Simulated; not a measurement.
Reactions of C2H6Se, SMILES `CC[SeH]`.

Computed with an electronic-structure code on PBE0-D4/def2-TZVP structures; ΔE is electronic, products minus reactants. CBS: MP2 limit from def2 TZ/QZ plus the TZ coupled-cluster correction, frozen cores. This one scheme is used for every species, atoms too. Functionals use def2-TZVPP. Open shells (•) are unrestricted, without spin–orbit coupling. Spin–orbit coupling would lower the free atoms: a little for C; clearly for Se. For Br, Se outer-core shells are correlated without core-valence functions, so the limit isn't a true one: a few kJ/mol of doubt a bond, and 10 to 20 or more in all where bonds break to atoms. Scalar relativity is left out up to krypton. Each species was taken in one conformer, which may not be the lowest.

```
                                                     reaction  MP2/CBS(def2) (kJ/mol)  r2SCAN-D4 (kJ/mol)  ωB97X-V (kJ/mol)  PBE-D4 (kJ/mol)
                     `CC[SeH]` → `[CH2]` (triplet) + `C[SeH]`                     453                 415               448              444
                `CC[SeH]` + `F[SiH3]` → `F[SiH2][SeH]` + `CC`                    -113                -118              -110             -115
        `CC[SeH]` + `ClC[SiH2]Br` → `[SeH][SiH2]Br` + `CCCCl`                     -86                 -87               -83              -84
                                         `CC[SeH]` → `C[Se]C`                       0                   1                 2                1
               `CC[SeH]` + `F[C](F)F`• → `CC[Se]`• + `FC(F)F`                    -123                -106              -122             -108
                                `CC[SeH]` → 2 C• + 6 H• + Se•                    3167                3153              3151             3194
       `CC[SeH]` + `C[CH2][AlH2]` → `C[CH2][AlH][SeH]` + `CC`                    -185                -186              -176             -179
                `CC[SeH]` + `C1=NCO1` → `[SeH]C1=NCO1` + `CC`                     -13                 -19               -13              -19
                                     `CC[SeH]` → H₂Se + `C=C`                     118                 111               114              112
`CC[SeH]` + `O[SiH](O)[SiH3]` → `C[SiH2][SiH](O)O` + `C[SeH]`                     -32                 -34               -32              -32
```

Q: Give the CCSD(T)/CBS values in the same order. (Best estimate.)

A: the program gave: 439, -111, -84, 2, -123, 3155, -182, -9, 104, -31 kJ/mol.

Largest T1 diagnostic: 0.015, for `C1=NCO1`.

Wall-clock times of runs on species here (3 to 13 atoms): PBE-D4/def2-TZVPP single point (21 runs), 0.5 to 6 s each on 2 to 4 threads, plus one NVIDIA H100 GPU for one of the runs; r2SCAN-D4/def2-TZVPP single point (21 runs), 0.91 to 20 s each on 2 to 4 threads, plus one NVIDIA H100 GPU for one of the runs; PBE0-D4/def2-TZVP relaxation (21 runs), 2.4 to 46 s each on 2 to 4 threads, plus one NVIDIA H100 GPU for 2 of the runs; PBE0-D4/def2-TZVP vibrational analysis (18 runs), 1.9 s to 3.3 min each on 2 to 4 threads, plus one NVIDIA H100 GPU for one of the runs. They ran on various AMD EPYC and Arm Neoverse processors (where recorded). Some hosts and some GPUs were shared, so the times are rough. The program was a development build.
